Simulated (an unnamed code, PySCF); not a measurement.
Gas-phase reaction R1 + R2 → P1, each structure at its B3LYP-D3(BJ)/def2-TZVP stationary point, reached from a drawn start (curvature not checked).
R1, C2H8AlN (SMILES [CH3][Al]([CH3])[NH2]) (charge 0, multiplicity 1):
```xyz
12

Al     0.18078    -0.00967    -0.01748
N      1.94726    -0.10619    -0.19134
H      2.55952     0.68249    -0.33197
H      2.48599    -0.95802    -0.16354
C     -0.66888     1.75170    -0.10192
H      0.04987     2.55982    -0.25621
H     -1.39915     1.80035    -0.91559
H     -1.21835     1.97064     0.81883
C     -0.82078    -1.67025     0.24868
H     -1.39581    -1.64166     1.17932
H     -1.54517    -1.82865    -0.55627
H     -0.17517    -2.55065     0.28750
```
P1, C2H10AlNO (SMILES N.[CH3][Al]([CH3])[OH]) (charge 0, multiplicity 1):
| atom | x (Å) | y (Å) | z (Å) |
|---|---|---|---|
| Al | 0.2892 | -0.0049 | -0.2864 |
| N | 0.2904 | -0.0183 | 1.7718 |
| H | 0.8409 | 0.7749 | 2.0887 |
| H | -0.6212 | 0.0212 | 2.2156 |
| H | 0.7667 | -0.8604 | 2.0826 |
| O | 2.0327 | -0.0459 | -0.2995 |
| H | 2.5723 | -0.0602 | -1.0885 |
| C | -0.5870 | 1.7116 | -0.7201 |
| H | -0.5949 | 1.8934 | -1.8001 |
| H | -1.6344 | 1.7402 | -0.3992 |
| H | -0.0823 | 2.5712 | -0.2666 |
| C | -0.6678 | -1.6712 | -0.7445 |
| H | -1.7149 | -1.6549 | -0.4219 |
| H | -0.6858 | -1.8360 | -1.8270 |
| H | -0.2039 | -2.5606 | -0.3049 |
R2: H2O (SMILES O), charge 0, multiplicity 1.

P less R. No zero-point or thermal terms. One arrangement of each flexible species, with no search for the lowest. No counterpoise correction.

Correlated levels freeze the cores.

Run with the unnamed code (Gaussian orbitals); PySCF for the D3/D4 terms. No computed number here is a measurement.

PBE/def2-TZVPPD gives -31.66 kcal/mol for the reaction energy.

Where do these levels fall relative to PBE: PBE-D3(BJ)/def2-TZVPPD, r2SCAN/def2-TZVPPD, B3LYP/def2-TZVPPD, wB97M-V/def2-TZVPPD, B2PLYP/def2-TZVPPD, MP2/aug-cc-pV(Q+d)Z, CCSD(T)/aug-cc-pV(D+d)Z.

PBE-D3(BJ)/def2-TZVPPD -1.77; r2SCAN/def2-TZVPPD -4.47; B3LYP/def2-TZVPPD 0.07; wB97M-V/def2-TZVPPD -3.52; B2PLYP/def2-TZVPPD -1.95; MP2/aug-cc-pV(Q+d)Z -4.47; CCSD(T)/aug-cc-pV(D+d)Z -4.05 kcal/mol. 1 of 7 lie above PBE; the widest gaps, equal at this precision, are to r2SCAN/def2-TZVPPD and MP2/aug-cc-pV(Q+d)Z.

The unnamed code is a program for electronic structure.
